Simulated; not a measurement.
Excited configurations of Am I: one electron is placed in a higher orbital outside [Rn] 5f7 7s1. The ground configuration is [Rn] 5f7 7s2. Calculated with a radial shooting solver on a logarithmic mesh with Libxc functionals: scalar-relativistic Kohn-Sham, BLYP, spin-polarised, spherical densities, point nucleus; open shells are filled with parallel spins first (spin-orbit coupling, left out, can overturn this in heavy ions). Excitation = E - E(ground); binding = E(ion) - E, where the ion is the core of charge +1; n* = 1/sqrt(2 binding) in atomic units, and the quantum defect is n - n*.

outer orbital  excitation (eV)  binding (eV)     n*  quantum defect  eigenvalue (eV)  <r> (bohr)
6d                       2.000         3.942  1.858           4.142           -1.154       3.779
7p                       2.520         3.423  1.994           5.006           -1.684       5.813

Estimate the row for 7d.

Answer. excitation (eV) 4.552; binding (eV) 1.391; n* 3.127; quantum defect 3.873; eigenvalue (eV) -0.649; <r> (bohr) 12.07. The Delta-SCF ionisation energy is 5.943 eV (NIST Atomic Spectra Database: 5.974 eV, measured). Self-interaction in the functional shifts the binding energies and quantum defects, so they are the method's values and not measured ones. Open shells are spherical and high-spin; term and fine-structure splittings are not resolved. Spin-orbit splitting is averaged out at the scalar-relativistic level.

Time and hardware: 5 timed runs behind this needed 0.5 to 0.85 s of wall time each (median 0.51 s), on one thread (processor not recorded).
